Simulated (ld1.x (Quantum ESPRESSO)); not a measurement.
# PBE TM dataset for Tb (Z = 65), fully relativistic all-electron reference.

* Element: Tb (Z = 65)
* Generator: ld1.x (Quantum ESPRESSO) 7.5
* Type: norm-conserving Troullier–Martins (Kleinman–Bylander form)
* Functional: PBE
* Relativity: fully relativistic
* Frozen core: [Kr] 4d10
* Valence charge: 19
* Reference configuration: 4f9 5s2 5p6 5d0 6s1 6p0 (charge +1)
* Partial waves: 5p (bound): rc 1.90 bohr; 5d (bound, empty): rc 3.65 bohr; 4f (bound): rc 0.95 bohr; 5s (bound): rc 2.05 bohr
* Local potential: the s channel
* Core correction: a·sin(br)/r model core, default radius (core density twice the valence density)

Open shells are filled in proportion to 2j + 1 (rel_dist='average').

Occupied shells without a wave of their own: 6s. They enter only through the test configuration that unscreens the potential, and ld1.x also counts them in the model core charge.

All-electron outer shells of the reference configuration (PBE, scalar-relativistic, ld1.x):

| shell | level (eV) | outermost node (bohr) | outermost maximum (bohr) |
| --- | --- | --- | --- |
| 4p | -286.70 | 0.28 | 0.53 |
| 4d | -153.26 | 0.26 | 0.55 |
| 5s | -53.90 | 0.64 | 1.18 |
| 5p | -31.23 | 0.69 | 1.35 |
| 4f | -9.38 | – | 0.56 |
| 6s | -8.74 | 1.59 | 3.28 |
| 5d | -6.96 | 0.78 | 2.04 |
| 6p | -5.40 | 1.92 | 4.27 |

Problem. Is a potential produced?

Solution. No. ld1.x (Quantum ESPRESSO) 7.5 stopped with "run_pseudo: Errors in PS-KS equation": the pseudo-atom solver did not find the valence states with the expected number of nodes, which is the usual sign of a ghost state. Before that it printed "Warning: n=4, l=3 expected 0 nodes, found 1".

Time and hardware: the calculation behind this lasted 0.92 s of wall time on one thread (processor not recorded).
